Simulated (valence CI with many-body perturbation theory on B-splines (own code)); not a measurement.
Values are calculated unless marked as measured or tabulated.
# Energy levels of Rg105+

Method: relativistic CI+MBPT: four valence electrons over a frozen Dirac-Fock core [He], a basis of 11 s, 11 p, 10 d, 8 f, 5 g, 2 h functions for each j, with the one-electron correlation potential Σ1, the two-electron term Σ2, the three-electron term Σ3, Breit, model QED; selected CI, second order for the rest, scaled by the run's own slope (own B-spline code, finite nucleus).

No measured spectrum was set against this ion. As an estimate, large intervals hold to a few tenths of a per cent, small ones and those within an open d or f shell to about a per cent. Among the levels kept, up to 1600 cm⁻¹ of a level comes from second order outside the variational space, and about a tenth of that is noise between levels of different J, which matters for small intervals. The start configuration was taken from a lighter ion of the sequence.

Levels 46 to 90 of 91, with energies above the lowest level, (2s^2 2p1/2^2) J=0. "Leading %" is the weight of the configuration and term that name the level; weights of strongly mixed levels are sums over their largest components and can fall short. In the jj column 3d3/2^4 stands for four electrons in 3d with j = 3/2.

```csv
No.,Configuration,Term,J,E (eV),Leading %,Leading jj,g
46,2s2p²4p,³P°,0,40218,55,2s 2p1/2^2 4p1/2 (100 %),
47,2s2p²4p,³P°,1,40220,33,2s 2p1/2^2 4p1/2 (100 %),1.260
48,2s²2p3s,³P°,2,40547,98,2s^2 2p3/2 3s (98 %),1.422
49,2s²2p3s,¹P°,1,40564,66,2s^2 2p3/2 3s (99 %),1.073
50,2s²2p3p,³D,2,40731,48,2s^2 2p3/2 3p1/2 (96 %),1.092
51,2s²2p3p,³P,1,40734,49,2s^2 2p3/2 3p1/2 (96 %),1.406
52,2s2p²3s,⁵P,2,40883,83,2s 2p1/2 2p3/2 3s (99 %),1.668
53,2s2p²3s,³D,3,40915,66,2s 2p1/2 2p3/2 3s (100 %),1.350
54,2s2p²3s,³P,1,40935,55,2s 2p1/2 2p3/2 3s (90 %),1.499
55,2s2p²3s,³D,2,40964,32,2s 2p1/2 2p3/2 3s (84 %),1.134
56,2s²2p4p,³P,1,41021,46,2s^2 2p1/2 4p3/2 (92 %),1.502
57,2s²2p4p,³D,2,41027,42,2s^2 2p1/2 4p3/2 (83 %),1.122
58,2s2p²3p,⁵P°,1,41038,39,2s 2p1/2 2p3/2 3p1/2 (100 %),1.802
59,2s2p²3p,⁵D°,2,41045,43,2s 2p1/2 2p3/2 3p1/2 (100 %),1.261
60,2s²2p4d,³F°,2,41055,74,2s^2 2p1/2 4d3/2 (100 %),0.716
61,2s2p²3p,³D°,3,41065,32,2s 2p1/2 2p3/2 3p1/2 (100 %),1.128
62,2s²2p4d,³D°,1,41067,50,2s^2 2p1/2 4d3/2 (100 %),0.842
63,2s2p²3s,³D,1,41084,50,2s 2p1/2 2p3/2 3s (100 %),0.729
64,2s2p²3s,³P,0,41089,100,2s 2p1/2 2p3/2 3s (100 %),
65,2s2p²3s,¹D,2,41108,42,2s 2p1/2 2p3/2 3s (99 %),1.136
66,2s2p²3s,³P,1,41114,77,2s 2p1/2 2p3/2 3s (99 %),1.519
67,2s2p²3p,³P°,2,41180,44,2s 2p1/2 2p3/2 3p1/2 (99 %),1.359
68,2s2p²3p,³F°,2,41222,42,2s 2p1/2 2p3/2 3p1/2 (100 %),0.881
69,2s2p²3p,³D°,1,41223,58,2s 2p1/2 2p3/2 3p1/2 (100 %),0.843
70,2s2p²3p,³P°,0,41225,50,2s 2p1/2 2p3/2 3p1/2 (100 %),
71,2s²2p4d,³P°,2,41338,48,2s^2 2p1/2 4d5/2 (100 %),1.290
72,2s²2p4d,³F°,3,41339,44,2s^2 2p1/2 4d5/2 (100 %),1.072
73,2s2p²3p,¹P°,1,41343,28,2s 2p1/2 2p3/2 3p1/2 (97 %),1.094
74,2s²2p4f,³G,3,41355,74,2s^2 2p1/2 4f5/2 (100 %),0.785
75,2s²2p4f,³F,2,41356,44,2s^2 2p1/2 4f5/2 (100 %),0.889
76,2s²2p4f,³G,4,41481,42,2s^2 2p1/2 4f7/2 (100 %),1.050
77,2s²2p4f,³D,3,41482,54,2s^2 2p1/2 4f7/2 (100 %),1.199
78,2s2p²4p,³D°,1,41531,26,2s 2p1/2^2 4p3/2 (93 %),1.165
79,2s2p²4p,³P°,2,41532,38,2s 2p1/2^2 4p3/2 (99 %),1.456
80,2s2p²4d,³D,1,41572,49,2s 2p1/2^2 4d3/2 (100 %),0.502
81,2s2p²4d,³D,2,41572,30,2s 2p1/2^2 4d3/2 (100 %),1.058
82,2p³3s,³P°,2,41628,49,2p1/2^2 2p3/2 3s (98 %),1.425
83,2p³3s,¹P°,1,41652,31,2p1/2^2 2p3/2 3s (92 %),1.080
84,2p³3p,³D,2,41764,26,2p1/2^2 2p3/2 3p1/2 (98 %),1.092
85,2p³3p,³P,1,41767,33,2p1/2^2 2p3/2 3p1/2 (98 %),1.409
86,2s2p²4d,³D,3,41848,40,2s 2p1/2^2 4d5/2 (100 %),1.298
87,2s2p²4d,³D,2,41858,27,2s 2p1/2^2 4d5/2 (100 %),1.061
88,2s2p²4f,³F°,3,41865,29,2s 2p1/2^2 4f5/2 (100 %),1.012
89,2s2p²4f,³F°,2,41867,48,2s 2p1/2^2 4f5/2 (100 %),0.662
90,2s2p²4f,³F°,4,41990,41,2s 2p1/2^2 4f7/2 (100 %),1.219
```

Timing: the calculation behind this took 1.9 min of wall time on one thread of Arm Neoverse V1. The host was shared with other jobs, which can slow a run.
